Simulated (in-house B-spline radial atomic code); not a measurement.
Ionisation energies along the 9-electron series, configuration [He] 2s2 2p5, as differences of self-consistent energies. Dirac energy differences include first-order Breit, QED and recoil terms. NIST's values go from ground level to ground level; the uncertainty of those that are theory runs from under 0.1 % in few-electron ions to several per cent in heavy many-electron ones. Computed with a B-spline radial code for spherical atoms: Dirac-Hartree-Fock, average of the configuration, finite nuclei.

```
  ion  configuration after  ionisation energy (eV)  IE/(q+1)² (eV)  Breit and QED recoil part (eV)  tabulated value (eV)  computed minus tabulated (eV)
Tm60+         [He] 2s2 2p4                 14004.4          3.7636                         -23.279                 13651                            353
Yb61+         [He] 2s2 2p4                 14469.4          3.7642                         -24.463                 14093                            376
Lu62+         [He] 2s2 2p4                 14943.0          3.7649                          -25.69                 14542                            401
Hf63+         [He] 2s2 2p4                 15425.2          3.7659                         -26.963                 14999                            426
Ta64+         [He] 2s2 2p4                 15916.1          3.7671                         -28.282                 15461                            455
 W65+         [He] 2s2 2p4                 16415.7          3.7685                         -29.649                 15896                            520
Re66+         [He] 2s2 2p4                 16924.3          3.7702                         -31.065                 16410                            514
Os67+         [He] 2s2 2p4                 17441.7           3.772                         -32.531                 16900                            542
Ir68+         [He] 2s2 2p4                       ?               ?                               ?                     ?                              ?
Pt69+         [He] 2s2 2p4                 18503.9          3.7763                         -35.621                 17890                            614
Au70+         [He] 2s2 2p4                       ?               ?                               ?                     ?                              ?
Hg71+         [He] 2s2 2p4                 19603.0          3.7814                         -38.932                 18910                            693
Tl72+         [He] 2s2 2p4                 20166.6          3.7843                         -40.674                 19440                            727
Pb73+         [He] 2s2 2p4                 20739.8          3.7874                         -42.477                 19970                            770
Bi74+         [He] 2s2 2p4                       ?               ?                               ?                     ?                              ?
Po75+         [He] 2s2 2p4                 21915.3          3.7942                         -46.271                 21050                            865
At76+         [He] 2s2 2p4                 22517.8          3.7979                         -48.266                 21600                            918
Rn77+         [He] 2s2 2p4                 23130.4          3.8018                         -50.329                 22160                            970
Fr78+         [He] 2s2 2p4                 23753.1           3.806                         -52.463                 22730                           1023
```

(1) Fill in the row of Ir68+.

(2) Fill in the row of Au70+.

(3) Fill in the row of Bi74+.

Where a p, d or f electron is removed, the computed value is a mean over both j, so part of the spin-orbit splitting enters the gap to the tabulated one, beside averaging over terms, missing correlation and the tabulated value's own uncertainty.

Results:

(1) ionisation energy (eV): 17968.3; IE/(q+1)² (eV): 3.7741; Breit and QED recoil part (eV): -34.049; tabulated value (eV): 17390; computed minus tabulated (eV): 578.

(2) ionisation energy (eV): 19048.8; IE/(q+1)² (eV): 3.7788; Breit and QED recoil part (eV): -37.248; tabulated value (eV): 18400; computed minus tabulated (eV): 649.

(3) ionisation energy (eV): 21322.7; IE/(q+1)² (eV): 3.7907; Breit and QED recoil part (eV): -44.341; tabulated value (eV): 20500; computed minus tabulated (eV): 823.

Cost: 38 timed runs behind this took 0.19 to 1.1 s of wall time each (median 0.4 s), on one thread (processor not recorded).
